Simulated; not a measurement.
Neutral chromium, 24 electrons, occupied as [Ar] 3d4.5 4s1 5s0.5 (fractional occupations, a model configuration). Calculated with a radial shooting solver on a logarithmic mesh with Libxc functionals: Dirac Kohn-Sham, LDA (Slater exchange, Perdew-Wang correlation), spin-unpolarised, spherical densities, point nucleus; open shells fill j = l - 1/2 first.

Normalised radial functions P(r) = r R(r) (large component), r in bohr:

r,3d3/2,4s1/2
0.00826,0.0001,0.0490
0.009693,0.0001,0.0552
0.01128,0.0001,0.0616
0.01314,0.0002,0.0681
0.01529,0.0003,0.0747
0.0178,0.0005,0.0810
0.02073,0.0008,0.0868
0.02432,0.0012,0.0917
0.02831,0.0019,0.0946
0.03296,0.0028,0.0950
0.03837,0.0042,0.0923
0.04467,0.0064,0.0853
0.05201,0.0095,0.0734
0.06054,0.0140,0.0558
0.07105,0.0210,0.0306
0.08271,0.0304,0.0006
0.09629,0.0437,-0.0343
0.1121,0.0619,-0.0720
0.1305,0.0866,-0.1090
0.1519,0.1191,-0.1408
0.1783,0.1636,-0.1624
0.2075,0.2168,-0.1657
0.2416,0.2814,-0.1470
0.2813,0.3569,-0.1038
0.3275,0.4414,-0.0374
0.3812,0.5312,0.0460
0.4474,0.6254,0.1395
0.5208,0.7070,0.2172
0.6063,0.7730,0.2668
0.7058,0.8162,0.2736
0.8217,0.8318,0.2296
0.9566,0.8184,0.1356
1.123,0.7758,-0.0058
1.307,0.7133,-0.1626
1.521,0.6358,-0.3201
1.771,0.5494,-0.4579
2.062,0.4601,-0.5591
2.4,0.3725,-0.6125
2.794,0.2904,-0.6139
3.279,0.2130,-0.5631
3.818,0.1503,-0.4767
4.444,0.0995,-0.3703
5.174,0.0613,-0.2627
6.023,0.0348,-0.1695
7.012,0.0181,-0.0989
8.229,0.0081,-0.0498
9.579,0.0033,-0.0227
11.15,0.0012,-0.0089
12.98,0.0003,-0.0029
15.11,0.0001,-0.0008
17.59,0.0000,-0.0002
20.65,0.0000,0.0000
24.04,0.0000,0.0000
27.98,0.0000,0.0000
32.58,0.0000,0.0000

3d3/2: eigenvalue -6.604 eV, 0 radial nodes, <r> = 1.37 bohr, 90 % of the charge inside 2.46 bohr. 4s1/2: eigenvalue -6.205 eV, 3 radial nodes at r = 0.0829, 0.352, 1.12 bohr, <r> = 3.15 bohr, 90 % of the charge inside 4.76 bohr.

The calculation behind this took 0.16 s (wall time) on one thread (processor not recorded).
